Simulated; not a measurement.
Pu XLV, 50 electrons, occupied as [Kr] 4d10 4f4.

Calculated with a radial shooting solver on a logarithmic mesh with Libxc functionals: scalar-relativistic Kohn-Sham, LDA (Slater exchange, VWN5 correlation), spin-polarised, spherical densities, finite nucleus; open shells are filled with parallel spins first (spin-orbit coupling, left out, can overturn this in heavy ions); Fermi nuclear charge, rms radius 5.8948 fm.

Energy parts (hartree):
| part | energy |
|---|---|
| total | -28334.8282 |
| kinetic | 33776.4928 |
| electron-nucleus | -68436.0057 |
| Hartree | 6722.1918 |
| exchange-correlation | -397.5071 |

Orbitals (lengths in bohr, moments of r in powers of bohr; r(90%) holds 90 % of the orbital's charge):
\begin{tabular}{lrrr}
orbital & occ. & eigenvalue (hartree) & r(90%) \\ \hline
1s up & 1 & -4556.422 & 0.0246 \\
1s down & 1 & -4556.422 & 0.0246 \\
2s up & 1 & -915.6276 & 0.0868 \\
2s down & 1 & -915.6118 & 0.0868 \\
2p up & 3 & -767.9858 & 0.0851 \\
2p down & 3 & -767.9715 & 0.0851 \\
3s up & 1 & -283.8888 & 0.209 \\
3s down & 1 & -283.6318 & 0.209 \\
3p up & 3 & -242.9610 & 0.220 \\
3p down & 3 & -242.6902 & 0.220 \\
3d up & 5 & -208.7805 & 0.206 \\
3d down & 5 & -208.5656 & 0.206 \\
4s up & 1 & -118.5030 & 0.421 \\
4s down & 1 & -118.1574 & 0.421 \\
4p up & 3 & -104.2171 & 0.450 \\
4p down & 3 & -103.8974 & 0.450 \\
4d up & 5 & -90.85756 & 0.462 \\
4d down & 5 & -90.53997 & 0.463 \\
4f up & 4 & -78.08781 & 0.440 \\
4f down & 0 & -77.71191 & 0.441 \\
\end{tabular}

The highest occupied level is 4f up at -2124.9 eV. The spin density at the nucleus is -93.8 e/bohr^3 (1s 0.0, 2s -29.0, 3s -176.8, 4s 112.0). The density falls to 0.001 e/bohr^3 at r = 0.93 bohr. For comparison, the ionisation energy in NIST's Atomic Spectra Database is 2150 eV (theoretical). In exact Kohn-Sham theory the highest level is minus the ionisation energy; the functional's error, spin-orbit coupling or QED terms that a run lacks, the filling of open shells and the uncertainty of a tabulated value can all part the two. Summed over all electrons, <r^2> = 2.842 bohr^2, which gives a Langevin (diamagnetic) susceptibility term of -2.25 x 10^-6 cm^3/mol.

The run behind this took 0.21 s on one thread (processor not recorded).
